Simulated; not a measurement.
Task: The mean radii <r> (bohr) of the occupied orbitals of an atom or ion are listed with their occupations. Calculated with a radial shooting solver on a logarithmic mesh with Libxc functionals: Dirac Kohn-Sham, LDA (Slater exchange, Perdew-Wang correlation), spin-unpolarised, spherical densities, finite nucleus; Fermi nuclear charge, rms radius of each element as measured or else 0.836 A^(1/3) + 0.57 fm.

| orbital | occ. | <r> |
|---|---|---|
| 1s1/2 | 2 | 0.01202 |
| 2s1/2 | 2 | 0.04951 |
| 2p1/2 | 2 | 0.03952 |
| 2p3/2 | 4 | 0.05090 |
| 3s1/2 | 2 | 0.1295 |
| 3p1/2 | 2 | 0.1209 |
| 3p3/2 | 4 | 0.1412 |
| 3d3/2 | 4 | 0.1211 |
| 3d5/2 | 6 | 0.1270 |
| 4s1/2 | 2 | 0.2794 |
| 4p1/2 | 2 | 0.2761 |
| 4p3/2 | 4 | 0.3150 |
| 4d3/2 | 4 | 0.3086 |
| 4d5/2 | 6 | 0.3197 |
| 4f5/2 | 6 | 0.3023 |
| 4f7/2 | 8 | 0.3076 |
| 5s1/2 | 2 | 0.5673 |
| 5p1/2 | 2 | 0.5838 |
| 5p3/2 | 4 | 0.6659 |
| 5d3/2 | 4 | 0.7276 |
| 5d5/2 | 6 | 0.7555 |
| 6p1/2 | 2 | 1.362 |
| 6p3/2 | 4 | 1.611 |
| 5f5/2 | 6 | 1.044 |
| 5f7/2 | 6 | 1.075 |
| 7s1/2 | 2 | 3.222 |
| 7p1/2 | 2 | 4.091 |

Name the element and its charge. Open shells, if any, fill j = l - 1/2 first.

Result: Z = 100, fermium, charge 0: Fm in [Xe] 4f14 5d10 5f12 6p6 7s2 7p2. The 1s radius gives Z: for a bare nucleus <r> = (2 gamma + 1)/(2Z) with gamma = sqrt(1 - (Z/c)^2), 0.01184 bohr for Z = 100, and screening makes it slightly larger (0.01202 here). The occupations add up to 100, and the charge is Z minus that.

Run time: the run behind this needed 0.2 s of wall time on one thread of Arm Neoverse V2. The host was shared, so the time is rough.
